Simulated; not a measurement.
Cf66+, 32 electrons, occupied as [Ar] 3d10 4s2 4p2. All-electron calculation, Dirac Kohn-Sham, relativistic LDA (MacDonald-Vosko exchange, VWN5 correlation), spin-unpolarised, spherical densities, finite nucleus; open shells fill j = l - 1/2 first; Fermi nuclear charge, rms radius 5.84 fm (estimated from 0.836 A^(1/3) + 0.57 fm). Program: a radial shooting solver on a logarithmic mesh with Libxc functionals.

Unscreened Slater integrals over Kohn-Sham orbitals (eV). Large and small components are both included. Empty in this configuration: 4p3/2.

integral          value
F0(4p1/2,4p1/2)  95.620
F0(4p1/2,4s1/2)  94.382
G1(4p1/2,4s1/2)  61.638
F0(4p1/2,3d5/2)  118.50
G3(4p1/2,3d5/2)  12.391
F0(4p1/2,3d3/2)  119.64
G1(4p1/2,3d3/2)  12.139
F0(4p1/2,4p3/2)  90.693
G2(4p1/2,4p3/2)  43.020
F0(4s1/2,4s1/2)  93.310
F0(4s1/2,3d5/2)  115.81
G2(4s1/2,3d5/2)  11.715
F0(4s1/2,3d3/2)  116.83
G2(4s1/2,3d3/2)  11.426
F0(4s1/2,4p3/2)  89.747
G1(4s1/2,4p3/2)  58.021
F0(3d5/2,3d5/2)  194.67
F2(3d5/2,3d5/2)  100.32
F4(3d5/2,3d5/2)  64.819
F0(3d5/2,3d3/2)  198.76
F2(3d5/2,3d3/2)  101.50
G2(3d5/2,3d3/2)  97.962
G4(3d5/2,3d3/2)  63.240
F0(3d5/2,4p3/2)  109.70
F2(3d5/2,4p3/2)  32.627
G1(3d5/2,4p3/2)  10.359
G3(3d5/2,4p3/2)  10.627
F0(3d3/2,3d3/2)  203.24
F2(3d3/2,3d3/2)  103.14
F0(3d3/2,4p3/2)  110.68
F2(3d3/2,4p3/2)  31.785
G1(3d3/2,4p3/2)  10.325
G3(3d3/2,4p3/2)  10.333
F0(4p3/2,4p3/2)  86.747
F2(4p3/2,4p3/2)  44.401

Cost: the run behind this took 0.09 s of wall time on one thread (processor not recorded).
